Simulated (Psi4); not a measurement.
C₂H₂N₃ (SMILES C1=NC=N[N]1), doublet (typed; the unrestricted solution is spin-contaminated), at a GFN2-xTB geometry. Base run: Psi4 with CCSD(T)/STO-3G.

Psi4 was given this input:
```
memory 2 GB

molecule mol {
0 2
  C     1.061916    0.269093   -0.161828
  N     0.073854    1.126220    0.120018
  C    -1.020402    0.363965    0.229291
  N    -0.698548   -0.895085    0.021340
  N     0.577341   -0.953216   -0.218308
  H     2.084944    0.534995   -0.316939
  H    -2.002565    0.721226    0.450811
}

set basis sto-3g
set reference uhf

energy('ccsd(t)')
print_variables()
```

Variants of this job, named by their change:

```
change            ΔE vs base (kcal/mol)  MP2 correlation (Eh)  CC correlation without the perturbative part (Eh)  basis functions        outcome
----------------  ---------------------  --------------------  -------------------------------------------------  ---------------  -------------
base                              0.000              -0.25184                                           -0.30636               27      converged
method = cisd                         -                     -                                                  -                -  input refused
method = mp3                      18.51              -0.25183                                                  -               27      converged
cc_type = df                          -                     -                                                  -                -  input refused
freeze_core = on                   0.84              -0.25032                                           -0.30506               27      converged
method = scs-mp2                      ?              -0.25184                                                  -               27      converged
method = lccd                      2.99              -0.25184                                                  -               27      converged
puream = on                       0.000              -0.25184                                           -0.30636               27      converged
puream = off                      0.000              -0.25184                                           -0.30636               27      converged
method = ccsd                         ?              -0.25184                                           -0.30636               27      converged
```

### Question
What belongs in the gaps?

### Answer

- method = scs-mp2, ΔE vs base (kcal/mol): 38.33
- method = ccsd, ΔE vs base (kcal/mol): 5.23

Open shells are given as the SCF converged; they aren't shown to be the lowest states, and a large step between rows can be another state.

- method = cisd: ended with `psi4.driver.p4util.exceptions.MissingMethodError: Method=cisd is not available for any derivative level under conditions CI_TYPE=CONV, REFERENCE=UHF, FREEZE_CORE=FALSE, QC_MODULE=(auto). See https://psicode.org/psi4manual/master/introduction.html#ss-cisd. Or d`
- cc_type = df: ended with `psi4.driver.p4util.exceptions.MissingMethodError: Method=ccsd(t) is not available for any derivative level under conditions CC_TYPE=DF, REFERENCE=UHF, FREEZE_CORE=FALSE, QC_MODULE=(auto). See https://psicode.org/psi4manual/master/introduction.html#ss-ccsd-prt-`
